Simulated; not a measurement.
Values are calculated unless marked as measured or tabulated.
Pm, 61 electrons, occupied as [Xe] 4f5 6s2. Code: a radial shooting solver on a logarithmic mesh with Libxc functionals. Model: scalar-relativistic Kohn-Sham, PBEsol, spin-polarised, spherical densities, finite nucleus; open shells are filled with parallel spins first (spin-orbit coupling, left out, can overturn this in heavy ions); Fermi nuclear charge, rms radius 4.962 fm.

Normalised radial functions P(r) = r R(r), r in bohr:

```
   r/bohr * 5s up, o 5s down, + 6s down (the largest magnitude, 0.979, reaches the edge; | marks zero, & curves that meet)
0.0009565                             +&
 0.001307                             +&
 0.001785                             + &
 0.002439                             |+&
 0.003332                             |+ &
 0.004516                             |+ &
 0.006169                             |+  &
 0.008428                             |+  &
  0.01151                             |+  &
  0.01573                             |+  &
  0.02132                             |+&
  0.02912                             &
  0.03979                          & +|
  0.05436                       &   + |
  0.07426                       &   + |
   0.1006                           &+|
   0.1375                             |+   &
   0.1878                             |  +      &
   0.2566                             |+   &
   0.3478                      &    + |
   0.4751              *o         +   |
   0.6491                        &   +|
   0.8867                             |    +         &
    1.211                             |      +                   &
    1.642                             | +                    &
    2.243                      +      |           &
    3.064                +            |  *o
    4.186              +              |&
    5.719                   +         &
    7.751                        +    &
    10.59                            +&
    14.47                             &
```

5s up: eigenvalue -42.678 eV, 4 radial nodes at r = 0.0284, 0.112, 0.295, 0.702 bohr, <r> = 1.43 bohr, 90 % of the charge inside 2.07 bohr. 5s down: eigenvalue -40.400 eV, 4 radial nodes at r = 0.0284, 0.112, 0.295, 0.702 bohr, <r> = 1.45 bohr, 90 % of the charge inside 2.10 bohr. 6s down: eigenvalue -3.426 eV, 5 radial nodes at r = 0.0284, 0.112, 0.293, 0.686, 1.75 bohr, <r> = 4.44 bohr, 90 % of the charge inside 6.54 bohr.

The run behind this took 0.27 s of wall time on one thread (processor not recorded).
